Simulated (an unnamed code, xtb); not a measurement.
One start, two levels: Al2(mu-H)2Cl4 (intended: bonds 1 Al–Al, 4 Al–Cl, 4 Al–H), every atom displaced at random, sigma 0.30 A.

```xyz
8

Al     0.2207     1.1359    -1.2084
Al    -0.5148    -0.9663     1.1657
H     -1.1485     0.3628     0.9782
Cl     0.7805     2.7412    -0.0012
Cl    -0.6555     0.2203    -2.5499
H      1.5363    -0.4892    -0.7811
Cl     0.2503    -0.1662     2.0497
Cl    -0.4691    -2.8385     0.3469
```
Charge 0, spin multiplicity 1.

With GFN2-xTB as run in xtb the first stationary point (minimum) lies 472.0 kcal/mol below the start; the intended bonds are there; point group D2h.

### Question
What does B3LYP (VWN5)/def2-TZVP, restricted in the unnamed code give from the same start?

### Answer
The same connectivity: the first stationary point (minimum) lies 392.4 kcal/mol below the start; the intended bonds are there; point group D2h.
Bond lengths (Å): Al1–Al2 2.574, Al1–H3 1.727, Al1–Cl4 2.085, Al1–Cl5 2.085, Al1–H6 1.727, Al2–H3 1.727, Al2–H6 1.727, Al2–Cl7 2.085, Al2–Cl8 2.085; angles (°): Al2–Al1–H3 41.8, Al2–Al1–Cl4 117.9, Al2–Al1–Cl5 118.0, Al2–Al1–H6 41.8, H3–Al1–Cl4 110.4, H3–Al1–Cl5 110.4, H3–Al1–H6 83.7, Cl4–Al1–Cl5 124.1, Cl4–Al1–H6 110.4, Cl5–Al1–H6 110.5, Al1–Al2–H3 41.8, Al1–Al2–H6 41.8, Al1–Al2–Cl7 117.9, Al1–Al2–Cl8 118.0 (the first ones only).  Bonds are judged by distance (1.2 times the sum of covalent radii, 1.32 for bridging hydrogen, 1.5 where pieces are held stiffly; atoms across a flat four-ring of two O, N, S or halogen bridges, and doubly bridged s-block atoms, are not joined).
